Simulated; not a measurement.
The numbers below are computed, except where a source is named.
Effect of the nuclear size on the bohrium ion Bh+, [Rn] 5f14 6d4 7s2. Level of theory: Dirac Kohn-Sham, LDA (Slater exchange, Perdew-Wang correlation), spin-unpolarised, spherical densities, finite nucleus; open shells are shared between the two j in proportion to 2j + 1; Fermi nuclear charge, rms radius 5.97 fm (a radial shooting solver on a logarithmic mesh with Libxc functionals). The rms radius is varied about that value; shifts are against it.

rms radius (fm),total energy shift (eV),density at nucleus (e/bohr^3),1s1/2 shift (meV),2s1/2 shift (meV),6s1/2 shift (meV),6p1/2 shift (meV),7s1/2 shift (meV),6d5/2 shift (meV),7p1/2 (empty) shift (meV)
4.7966,-590,2.675e+07,-216000,-43200,-182,-12.6,-19.2,9.13,1.91
5.7822,-97.5,2.294e+07,-35600,-7130,-29.9,-2.10,-3.17,1.51,0.313
5.9733,0,2.234e+07,0.000,0.000,0.000,0.000,0.000,0.000,0.000
6.5647,305,2.067e+07,112000,22300,93.7,6.61,9.92,-4.72,-0.977
6.941,502,1.974e+07,184000,36700,154,10.9,16.3,-7.76,-1.60

Slopes of the eigenvalues against <r^2> in GHz/fm^2, as finite differences over the two radii next to the reference (eigenvalue slopes, not the field-shift constants of lines): 1s1/2 3680000, 2s1/2 737000, 6s1/2 3090, 6p1/2 218, 7s1/2 328, 6d5/2 -156, 7p1/2 (empty) -32.3.

Run times: 5 timed runs behind this took 0.36 to 0.37 s of wall time each (median 0.37 s), on one thread (processor not recorded).
